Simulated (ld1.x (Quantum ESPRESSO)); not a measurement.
Pseudopotential generation for Kr (Z = 36): TM, BP86, scalar-relativistic.

ld1.x (Quantum ESPRESSO) 7.5 was run on this input:

```
&input
   title='Kr', zed=36., rel=1, dft='BP', iswitch=3,
   config='[Ar] 3d10 4s2 4p6',
   nld=3, rlderiv=1.00, eminld=-21.0, emaxld=5.0, deld=0.1
 /
 &inputp
   pseudotype=2, tm=.true., lloc=0,
   nlcc=.true., rcore=0.30,
   file_pseudopw='Kr.UPF', file_wfcaegen='ae.wfc', file_wfcncgen='nc.wfc', file_beta='beta', file_chi='chi'
 /
3
3P  2  1   6.00   0.00  0.90  0.90  0.0
3D  3  2  10.00   0.00  0.80  0.80  0.0
3S  1  0   2.00   0.00  0.30  0.30  0.0
 &test
   configts(1)='3s2 3p6 3d10 4s2 4p6'
 /
```

Command:

```bash
ld1.x < Kr.in > Kr.out
```

Resulting log (shortened: banner, matrices, multipoles, cross overlaps and the repeated all-electron block are left out):

```
[... start of the log left out ...]

      Integrated core pseudo-charge :  10.54

      Wfc   3P  rcut= 0.897  Using Troullier-Martins method

      Wfc   3D  rcut= 0.792  Using Troullier-Martins method

       Warning: n=2, l=0 expected 1 nodes, found 2
       Setting wfc to zero for this iteration
       (This warning will only be printed once per wavefunction)

     ------------------- End of pseudopotential generation -------------------

     Computing logarithmic derivative in   0.99775

       Warning: n=2, l=1 expected 0 nodes, found 1
       Setting wfc to zero for this iteration
       (This warning will only be printed once per wavefunction)

       Warning: n=3, l=2 expected 0 nodes, found 1
       Setting wfc to zero for this iteration
       (This warning will only be printed once per wavefunction)

       Warning: n=3, l=1 expected 1 nodes, found 2
       Setting wfc to zero for this iteration
       (This warning will only be printed once per wavefunction)

     [... 2 repeated lines left out ...]
       (This warning will only be printed once per wavefunction)

 %%%%%%%%%%%%%%%%%%%%%%%%%%%%%%%%%%%%%%%%%%%%%%%%%%%%%%%%%%%%%%%%%%%%%%%%%%%%%%
     Error in routine run_pseudo (1):
     Errors in PS-KS equation
 %%%%%%%%%%%%%%%%%%%%%%%%%%%%%%%%%%%%%%%%%%%%%%%%%%%%%%%%%%%%%%%%%%%%%%%%%%%%%%

     stopping ...
```

The run stopped because the pseudo-atom solver did not find the valence states with the expected number of nodes, which is the usual sign of a ghost state.

The run took about 0.84 s on one core of a shared server CPU.
